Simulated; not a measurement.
Reactions of Br$_{2}$H$_{4}$Si$_{2}$ (`[SiH3][SiH](Br)Br`).

Calculated with an electronic-structure code (gas phase, PBE0-D4/def2-TZVP geometries, no zero-point term in ΔE). CBS: MP2 limit from def2 TZ/QZ plus the TZ coupled-cluster correction, frozen cores. DFT in def2-TZVPP. B3LYP here is the variant with VWN-RPA as its local correlation; programs differ in this. For Br, Sc outer-core shells are correlated without core-valence functions, which leaves a few kJ/mol of doubt a bond. Scalar relativity is left out up to krypton. Each species was taken in one conformer, which may not be the lowest.

| reaction | B3LYP-D4 (kcal/mol) | CCSD(T)/CBS(def2) (kcal/mol) |
| --- | --- | --- |
| `[SiH3][SiH](Br)Br` + `S[SiH]1CO1` → `[SiH3]S[SiH]1CO1` + `Br[SiH2]Br` | -12.3 | -13.4 |
| `[SiH3][SiH](Br)Br` + `[OH][Sc]([F])[F]` → `[F][Sc]([F])[O][SiH3]` + `Br[SiH2]Br` | -23.8 | -25.2 |
| `[SiH3][SiH](Br)Br` + `N=C(O)F` → `O/C(F)=N/[SiH3]` + `Br[SiH2]Br` | -10.2 | -10.3 |
| `[SiH3][SiH](Br)Br` + `B[Si](O)(F)Cl` → `B[Si](F)(Cl)O[SiH3]` + `Br[SiH2]Br` | -23.1 | -23.3 |
| `[SiH3][SiH](Br)Br` + `N[CH2][ZnH]` → `N[CH]([SiH3])[ZnH]` + `Br[SiH2]Br` | 3.2 | 2.7 |
| `[SiH3][SiH](Br)Br` + `CO[SiH](O)F` → `CO[SiH](F)O[SiH3]` + `Br[SiH2]Br` | -23.3 | -23.5 |

Largest T1 diagnostic: 0.017, for `[OH][Sc]([F])[F]`.

Wall-clock times of runs on species here: PBE0-D4/def2-TZVP vibrational analysis (10 runs), 32 s to 3.1 min each. They ran on 2 to 4 threads of various AMD EPYC, Arm Neoverse and Intel Xeon processors (where recorded). Some shared hosts; development build.
